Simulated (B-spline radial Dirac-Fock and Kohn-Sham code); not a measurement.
**Dipole and non-dipole photoemission parameters of Mc 6d3/2**

System: the Mc atom in the configuration [Rn] 5f14 6d10 7s2 7p3 (predicted ground configuration); threshold 29.34 eV (orbital energy of the model). Calculated with a B-spline atomic structure program, using Dirac-Hartree-Slater photoionisation with a Latter tail; cross sections with all multipoles, angular parameters from the dipole term and its interference with E2.

For linearly polarised light dσ/dΩ = σ/(4π) [1 + β P₂(cos θ) + (δ + γ cos²θ) sin θ cos φ], with θ from the polarisation vector and φ the angle between the beam and the projection of the electron momentum on the plane normal to the polarisation.

```
hν (eV)  σ (kb)       β       γ       δ
     56   11700   0.490  -0.007   0.003
    100    1470   1.181   0.031  -0.003
    107    1140   1.268  -0.010  -0.003
    110    1030   1.303  -0.021  -0.002
    114     903   1.349  -0.031   0.001
    142     389   1.617   0.017   0.021
    150     314   1.673   0.057   0.025
    184     139   1.761   0.285   0.018
    222    68.2   1.496   0.523  -0.016
    300    29.7   0.098   0.434  -0.048
    389    22.9  -0.799  -0.009   0.028
    572    20.7  -0.640  -0.103   0.108
    639    19.9  -0.488  -0.043   0.110
    683    19.4  -0.395  -0.002   0.108
    883    16.6  -0.049   0.150   0.085
   1360    11.1   0.431   0.254   0.029
 1486.9    9.95   0.514   0.247   0.020
   1750    8.07   0.654   0.214   0.006
   1990       ?       ?       ?       ?
   3670    2.42   1.127  -0.027   0.007
   5340    1.14   1.283  -0.005   0.038
 5414.7    1.11   1.287  -0.001   0.039
   7200   0.587   1.374   0.152   0.069
 8047.8   0.452   1.401   0.246   0.081
 9251.7   0.323   1.429   0.392   0.096
   9270   0.321   1.430   0.394   0.097
  10600   0.230   1.451   0.565   0.111
  11200   0.200   1.459   0.644   0.118
  12000   0.167   1.466   0.750   0.125
  12400   0.153   1.470   0.802   0.129
```

Q: Give the values at 1990 eV.

A: σ = 6.74 kb, β = 0.755, γ = 0.174, δ = -0.002.
